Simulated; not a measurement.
The numbers below are computed, except where a source is named.
Question: Spin polarisation of the 3p4 shell in S. Start: [Ne] 3s2 3p(up 2, down 2); electrons of 3p are moved from spin down to spin up, other shells keep equal spins. Code: a radial shooting solver on a logarithmic mesh with Libxc functionals. Model: scalar-relativistic Kohn-Sham, SCAN, spin-polarised, spherical densities, finite nucleus; meta-GGA in the generalised Kohn-Sham scheme; Fermi nuclear charge, rms radius of each element as measured or else 0.836 A^(1/3) + 0.57 fm. Estimate the energy gained and the exchange splitting at a moment of 2 Bohr magnetons.

Answer: At moment 2 the spin-polarisation energy is -1.088 eV and the 3p exchange splitting 2.263 eV, that is 1.132 eV per Bohr magneton; E = -I m^2/4 would give I = 1.088 eV.

Timing: of two timed runs behind this, the shorter took 0.14 s of wall time and the longer 0.23 s, on one thread (processor not recorded).
